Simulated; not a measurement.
Reactions of `NB1CO1`.

Calculated with an electronic-structure code (gas phase, PBE0-D4/def2-TZVP geometries, no zero-point term in ΔE). CCSD(T)/CBS adds triple-zeta CCSD(T) − MP2 to the extrapolated MP2 energy (def2 sets, frozen cores). This one scheme is used for every species, atoms too. Functionals use def2-TZVPP. No spin–orbit coupling; open shells (•) take unrestricted orbitals. Spin–orbit coupling would lower the free atoms: a little for B, C, O. For Se outer-core shells are correlated without core-valence functions, so the limit isn't a true one: a few kJ/mol of doubt a bond, and 10 to 20 or more in all where bonds break to atoms. Scalar relativity is left out up to krypton. Each species was taken in one conformer, which may not be the lowest.

```
                                reaction  PBE0-D4 (kJ/mol)  CCSD(T)/CBS(def2) (kJ/mol)
                     `NB1CO1` → `OB1CN1`                33                          35
         `NB1CO1` + H₂S → `SB1CO1` + NH₃                33                          32
       `NB1CO1` + `BO` → `BOB1CO1` + NH₃                22                          13
        `NB1CO1` + HCl → `ClB1CO1` + NH₃                26                          22
     `NB1CO1` → B• + C• + 4 H• + N• + O•              3265                        3229
`NB1CO1` + `C[SeH]` → `C[Se]B1CO1` + NH₃                37                          32
           `NB1CO1` + H₂ → `B1CO1` + NH₃                85                          78
         `NB1CO1` + H₂O → `OB1CO1` + NH₃                -8                          -9
                     `NB1CO1` → `OC1BN1`               191                         195
```

Largest T1 diagnostic: 0.016, for `B1CO1`.

Wall times of runs on species here (2 to 10 atoms): PBE0-D4/def2-TZVPP single point (16 runs), 0.05 to 3.6 s each on 2 to 4 threads; PBE0-D4/def2-TZVP relaxation (16 runs), 0.15 s to 3.1 min each on 2 to 4 threads; CCSD(T)/def2-TZVPP single point (16 runs), 0.1 s to 4.1 min each on 2 to 4 threads; PBE0-D4/def2-TZVP vibrational analysis (15 runs), 0.15 s to 1.8 min each on 2 threads. They ran on various AMD EPYC, Arm Neoverse and Intel Xeon processors (where recorded). Some hosts were shared with other jobs. The program was a development build.
